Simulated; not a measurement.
Species: neutral copernicium. Configuration: [Hg] 5f14 6p5 6d10 7s2 7p1 (a chosen configuration; the ground configuration is not known). Calculated with a radial shooting solver on a logarithmic mesh with Libxc functionals: scalar-relativistic Kohn-Sham, LDA (Slater exchange, Perdew-Wang correlation), spin-polarised, spherical densities, point nucleus; open shells are filled with parallel spins first (spin-orbit coupling, left out, can overturn this in heavy ions).

Local quantities along the radius. ELF = 1/(1 + alpha^2) is the electron localisation function; alpha = (tau - tau_W)/tau_unif compares the Pauli kinetic energy density with that of the uniform gas (summed over spins). tau is taken from the large components.

```
   r/bohr * ELF (the largest magnitude, 1, reaches the edge; | marks zero)
  0.00102 |                                                      *
 0.001197 |                                                      *
 0.001416 |                                                      *
 0.001661 |                                                      *
 0.001965 |                                                      *
 0.002325 |                                                      *
 0.002728 |                                                      *
 0.003227 |                                                      *
 0.003787 |                                                     *
  0.00448 |                                                     *
 0.005257 |                                                    *
 0.006219 |                                                 *
 0.007298 |                                            *
 0.008633 |                                   *
  0.01021 |                         *
  0.01198 |                   *
  0.01418 |                 *
  0.01664 |                     *
  0.01968 |                             *
  0.02309 |                                    *
  0.02732 |                                        *
  0.03206 |                                        *
  0.03792 |                                   *
  0.04486 |                          *
  0.05264 |                   *
  0.06227 |                    *
  0.07308 |                             *
  0.08645 |                                    *
   0.1014 |                                    *
     0.12 |                            *
   0.1408 |                   *
   0.1666 |                     *
   0.1971 |                                *
   0.2313 |                                      *
   0.2736 |                                 *
    0.321 |                     *
   0.3798 |                *
   0.4457 |                          *
   0.5272 |                                   *
   0.6186 |                                 *
   0.7318 |                          *
   0.8657 |                      *
    1.016 |                        *
    1.202 |                           *
     1.41 |                            *
    1.668 |                           *
    1.958 |                          *
    2.316 |                        *
    2.718 |                    *
    3.215 |               *
    3.803 |           *
    4.463 |         *
    5.279 |         *
    6.195 |       *
    7.329 |    *
      8.6 | *
    10.17 *
    11.94 *
    14.12 *
```

On this mesh the ELF has minima near r = 0.014, 0.053, 0.14, 0.38, 0.87 bohr, which separate the shells, and maxima near 0.027 (0.75), 0.10 (0.68), 0.23 (0.70), 0.53 (0.65), 1.4 (0.53).

The calculation behind this needed 0.55 s on one thread of Arm Neoverse N1. The host was shared with other jobs.
